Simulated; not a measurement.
Pu+, 93 electrons, occupied as [Rn] 5f6 7s0.5 7p0.5 (fractional occupations, a model configuration).

Method: Dirac Kohn-Sham, AM05, spin-unpolarised, spherical densities, point nucleus; open shells are shared between the two j in proportion to 2j + 1; computed with a radial shooting solver on a logarithmic mesh with Libxc functionals.

Energy parts (eV):
total: -807570.84
kinetic: 1003326.60
electron-nucleus: -2097569.79
Hartree: 299847.79
exchange-correlation: -13175.44

Orbitals (lengths in bohr, moments of r in powers of bohr):
[
 {"orbital": "1s1/2", "occ.": "2", "eigenvalue (eV)": "-122026.1", "<r>": "0.01321"},
 {"orbital": "2s1/2", "occ.": "2", "eigenvalue (eV)": "-22981.29", "<r>": "0.05465"},
 {"orbital": "2p1/2", "occ.": "2", "eigenvalue (eV)": "-22171.41", "<r>": "0.04414"},
 {"orbital": "2p3/2", "occ.": "4", "eigenvalue (eV)": "-17911.34", "<r>": "0.05465"},
 {"orbital": "3s1/2", "occ.": "2", "eigenvalue (eV)": "-5844.291", "<r>": "0.1425"},
 {"orbital": "3p1/2", "occ.": "2", "eigenvalue (eV)": "-5477.208", "<r>": "0.1337"},
 {"orbital": "3p3/2", "occ.": "4", "eigenvalue (eV)": "-4490.046", "<r>": "0.1526"},
 {"orbital": "3d3/2", "occ.": "4", "eigenvalue (eV)": "-3915.426", "<r>": "0.1314"},
 {"orbital": "3d5/2", "occ.": "6", "eigenvalue (eV)": "-3717.576", "<r>": "0.1369"},
 {"orbital": "4s1/2", "occ.": "2", "eigenvalue (eV)": "-1510.560", "<r>": "0.3091"},
 {"orbital": "4p1/2", "occ.": "2", "eigenvalue (eV)": "-1344.473", "<r>": "0.3070"},
 {"orbital": "4p3/2", "occ.": "4", "eigenvalue (eV)": "-1084.061", "<r>": "0.3442"},
 {"orbital": "4d3/2", "occ.": "4", "eigenvalue (eV)": "-821.5825", "<r>": "0.3399"},
 {"orbital": "4d5/2", "occ.": "6", "eigenvalue (eV)": "-774.0439", "<r>": "0.3509"},
 {"orbital": "4f5/2", "occ.": "6", "eigenvalue (eV)": "-428.3661", "<r>": "0.3380"},
 {"orbital": "4f7/2", "occ.": "8", "eigenvalue (eV)": "-415.7428", "<r>": "0.3434"},
 {"orbital": "5s1/2", "occ.": "2", "eigenvalue (eV)": "-342.4476", "<r>": "0.6395"},
 {"orbital": "5p1/2", "occ.": "2", "eigenvalue (eV)": "-276.8901", "<r>": "0.6637"},
 {"orbital": "5p3/2", "occ.": "4", "eigenvalue (eV)": "-213.3479", "<r>": "0.7438"},
 {"orbital": "5d3/2", "occ.": "4", "eigenvalue (eV)": "-117.8205", "<r>": "0.8283"},
 {"orbital": "5d5/2", "occ.": "6", "eigenvalue (eV)": "-108.3915", "<r>": "0.8567"},
 {"orbital": "6s1/2", "occ.": "2", "eigenvalue (eV)": "-55.7709", "<r>": "1.419"},
 {"orbital": "6p1/2", "occ.": "2", "eigenvalue (eV)": "-36.9160", "<r>": "1.590"},
 {"orbital": "6p3/2", "occ.": "4", "eigenvalue (eV)": "-26.9411", "<r>": "1.844"},
 {"orbital": "7s1/2", "occ.": "0.5", "eigenvalue (eV)": "-9.3253", "<r>": "3.751"},
 {"orbital": "5f5/2", "occ.": "2.57143", "eigenvalue (eV)": "-9.3098", "<r>": "1.381"},
 {"orbital": "5f7/2", "occ.": "3.42857", "eigenvalue (eV)": "-8.2829", "<r>": "1.437"},
 {"orbital": "7p1/2", "occ.": "0.166667", "eigenvalue (eV)": "-6.1118", "<r>": "4.655"},
 {"orbital": "7p3/2", "occ.": "0.333333", "eigenvalue (eV)": "-5.1914", "<r>": "5.293"}
]

The highest occupied level is 7p3/2 at -5.191 eV. Summed over all electrons, <r^2> = 80.36 bohr^2, which gives a Langevin (diamagnetic) susceptibility term of -63.6 x 10^-6 cm^3/mol.

Time and hardware: the run behind this took 0.36 s (wall time) on one thread (processor not recorded).
